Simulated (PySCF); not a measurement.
Job file and geometry (Å, from GFN2-xTB) of an NMR shielding run on `N#[C][GeH2][NH]C1CC1`, C4H8GeN2, GIAO PBE0/pcSseg-1 NMR shielding, non-relativistic, gas phase in PySCF 2.14.0, density-fitted response routines; density fitting, a coarse starting grid and PySCF grid level 2 are the driver's defaults:

```
$ OMP_NUM_THREADS=1 python probes_run.py task.json out

{"job": {"kind": "nmr", "xc": "PBE0", "basis": "pcSseg-1"}, "charge": 0, "multiplicity": 1}
N      3.365455    -1.438576     0.875170
C      2.839260    -0.536396     0.405496
Ge     1.876530     0.934445    -0.398840
N      0.134749     0.596392    -0.728218
C     -0.808334     0.352134     0.323794
C     -1.241615    -1.039154     0.685706
C     -2.191664    -0.102894    -0.010218
H      2.520687     1.223966    -1.717525
H      1.943246     2.066499     0.579043
H     -0.066344     0.014925    -1.532116
H     -0.686765     1.065328     1.131506
H     -1.415314    -1.275628     1.723946
H     -0.831197    -1.859436     0.114545
H     -2.423720    -0.296888    -1.047043
H     -3.019390     0.303273     0.550220
```

Problem. What does the program print?

Solution. 
```
coarse grid: 58152 points
cycle   1  E = -2342.7590332259  dE =  2.710e-01  |g| = 9.979e-01  |ddm| = 3.669e+00
cycle   2  E = -2342.5854911991  dE =  1.735e-01  |g| = 1.322e+00  |ddm| = 1.317e+00
cycle   3  E = -2342.8326180979  dE = -2.471e-01  |g| = 4.073e-01  |ddm| = 9.735e-01
cycle   4  E = -2342.8667656016  dE = -3.415e-02  |g| = 9.118e-02  |ddm| = 2.466e-01
cycle   5  E = -2342.8680938345  dE = -1.328e-03  |g| = 2.675e-02  |ddm| = 6.937e-02
cycle   6  E = -2342.8682485763  dE = -1.547e-04  |g| = 6.275e-03  |ddm| = 2.790e-02
cycle   7  E = -2342.8682562874  dE = -7.711e-06  |g| = 1.271e-03  |ddm| = 6.291e-03
final grid: 122832 points
cycle   8  E = -2342.8682673844  dE =  4.954e-09  |g| = 1.355e-03  |ddm| = 2.918e-03
cycle   9  E = -2342.8682671536  dE =  2.308e-07  |g| = 1.707e-03  |ddm| = 2.477e-03
cycle  10  E = -2342.8682677922  dE = -6.386e-07  |g| = 2.701e-04  |ddm| = 1.365e-03
cycle  11  E = -2342.8682678078  dE = -1.554e-08  |g| = 7.634e-05  |ddm| = 2.315e-04
cycle  12  E = -2342.8682678090  dE = -1.219e-09  |g| = 1.444e-05  |ddm| = 4.988e-05
cycle  13  E = -2342.8682678091  dE = -5.275e-11  |g| = 2.678e-06  |ddm| = 1.333e-05
converged SCF energy = -2342.8682678091

GIAO shielding tensors (ppm)
atom      isotropic    diamagn.    paramagn.     s11        s22        s33       span
  0 N      -89.873     338.335    -428.208   -291.089   -280.468    301.936    593.025
  1 C       63.409     264.279    -200.871    -53.301    -47.152    290.679    343.980
  2 Ge    1474.164    2754.689   -1280.525   1373.505   1420.659   1628.328    254.823
  3 N      222.180     325.219    -103.039    183.782    221.362    261.396     77.614
  4 C      153.349     244.325     -90.976    114.486    135.754    209.806     95.320
  5 C      175.708     252.703     -76.995    139.544    172.744    214.836     75.291
  6 C      177.761     255.622     -77.861    145.262    174.271    213.752     68.490
  7 H       27.109      27.123      -0.014     20.072     22.213     39.043     18.971
  8 H       27.037      27.889      -0.852     20.418     22.563     38.129     17.711
  9 H       31.998      35.043      -3.044     22.327     32.579     41.088     18.760
 10 H       29.516      31.615      -2.099     22.576     29.087     36.883     14.306
 11 H       31.024      31.709      -0.685     25.739     26.390     40.944     15.206
 12 H       31.464      32.908      -1.445     27.224     28.634     38.533     11.309
 13 H       31.454      31.987      -0.533     25.968     29.272     39.122     13.155
 14 H       30.981      30.654       0.327     24.991     26.616     41.336     16.345
```

Relativistic effects, spin–orbit coupling among them, are left out; they matter for Ge and for the light atoms bonded to it.

Size and cost of the density-fitted run: 183 basis functions, 100 s wall time on 1 thread of an Intel Xeon, shared host; peak memory 0.76 GiB.
